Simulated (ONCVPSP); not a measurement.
# PBE ONCV dataset for protactinium, fully relativistic all-electron reference.

ONCVPSP 4.0.1 input, shortened (lines: element, Z, core and valence counts, functional; n l f; lmax; l rc ep ncon nbas qcut; lloc lpopt rc5 dvloc0; l nproj debl; icmod fcfact rcfact), PBE, fully relativistic:

```
  Pa 91.00   13    5        4      upf
    1    0    2.00
    2    0    2.00
    2    1    6.00
    3    0    2.00
    3    1    6.00
    3    2   10.00
    4    0    2.00
    4    1    6.00
    4    2   10.00
    4    3   14.00
    5    0    2.00
    5    1    6.00
    5    2   10.00
    5    3    2.00
    6    0    2.00
    6    1    6.00
    6    2    1.00
    7    0    1.50
    3
    0    2.80    0.00    4    8    4.50
    1    2.30    0.00    3    7    6.50
    2    3.80    0.00    4    8    3.70
    3    2.00    0.00    4    9    9.60
    4    5    1.50    4.00
    0    2    0.50
    1    2    3.00
    2    2    2.50
    3    3    0.40
    3    3.00    1.70
```

Open shells are filled in proportion to 2j + 1.

(1) Estimate the cutoffs (Ha) at which the residual kinetic energy of the hardest occupied pseudo-wave falls to 1 and 0.1 mHa per electron.

(2) Does the potential have ghost states?

(3) Which valence shell sets the plane-wave cutoff?

(4) Tests: 5f2 6s2 6p6 6d1 7s2; 5f2 6s2 6p6 6d1 7s1; 5f2 6s2 6p6 6d1 7s0; 5f2 6s1 6p6 6d1 7s2. Which has the largest error in its energy relative to the reference configuration, and how large is it?

Results:

(1) 32 Ha and 37 Ha.

(2) No bound ghost flagged; GHOST(+) flagged for s at 27.0 eV, p3/2 at 166.5 eV, p1/2 at 178.2 eV.

(3) 5f: 32 Ha for 1 mHa per electron, against 13 Ha for 6p.

(4) 5f2 6s1 6p6 6d1 7s2, with -305 meV (all-electron minus pseudo) on +47.66 eV.

Cost: the ONCVPSP run behind this took 36 s (wall time) on one thread (processor not recorded).
